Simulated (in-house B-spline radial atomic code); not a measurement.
Ionising Rf2+ with different functionals

Computed with a B-spline radial code for spherical atoms: scalar-relativistic (spin-free X2C) Hamiltonian, Fermi nucleus of rms radius 5.95324 fm, spin-polarised at highest spin, spherical fractional occupations for the functionals, and exact exchange of hybrids averaged over the configuration. The ionisation energy is the difference of two self-consistent energies, [Rn] 5f14 7s2 → [Rn] 5f14 7s1, without Breit or QED terms; ε is the level of the shell that loses the electron (its least bound occupied spin orbital). There is no spin-orbit coupling in this Hamiltonian.

| method | rung | ΔSCF (eV) | -ε(7s) (eV) |
| --- | --- | --- | --- |
| PBE0 | global hybrid | 23.53 | 20.94 |
| B3LYP | global hybrid | ? | ? |
| TPSSh | global hybrid | 23.40 | 20.37 |
| BHandHLYP | global hybrid | 23.49 | 21.65 |
| r2SCAN0 | global hybrid | 23.26 | 21.01 |
| B97-1 | global hybrid | ? | ? |
| HSE06 | range-separated hybrid | 23.56 | 20.64 |
| wB97X | range-separated hybrid | 23.81 | 23.27 |
| CAM-B3LYP | range-separated hybrid | 23.84 | 22.29 |
| LC-wPBE | range-separated hybrid | 23.37 | 23.28 |

Task: What does B97-1 give?

Result: ΔSCF 23.83 eV, and -ε(7s) = 20.77 eV.

Task: What does B3LYP give?

Result: ΔSCF 23.88 eV, and -ε(7s) = 20.95 eV.

Task: Among the functionals, which spreads more, the ΔSCF values or the orbital energies?

Result: The orbital energies: ΔSCF values span about 0.63 eV and the orbital energies 2.91 eV; here energy differences depend much less on the functional than eigenvalues do.

Task: How do they compare with the NIST value?

Result: NIST lists 23.84 eV ± 0.04 (tabulated theory, ground level to ground level). Errors run from -0.58 to +0.04 eV; CAM-B3LYP is closest (+0.00 eV), though others lie within the uncertainty of it, and part of that can be cancellation, since the calculations leave out Breit-QED terms.

Timing: 10 timed runs behind this took 1.4 to 12 s of wall time each (median 2 s), on one thread (processor not recorded).
